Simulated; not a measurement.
ITl (SMILES [I][Tl]), singlet, geometry from GFN2-xTB (such geometries of metal compounds can be far from the true shape) (core potentials on I, Tl).

Input for the program:
Input:
```yaml
crystal:
  periodic: [false, false, false]
  atoms:
    - {symbol: Tl, position_ang: [-0.00000000, -0.00000000, -1.11644266]}
    - {symbol: I, position_ang: [0.00000000, 0.00000000, 1.70626142]}
basis:
  gaussian:
    orbitals: def2-SVP
hamiltonian:
  xc: pbe
```

**Question.** What number of basis functions does the program with PBE/def2-SVP give?

**Answer.** 52

**Question.** What total energy does PBE/def2-SVP give?

**Answer.** -470.3204 Eh
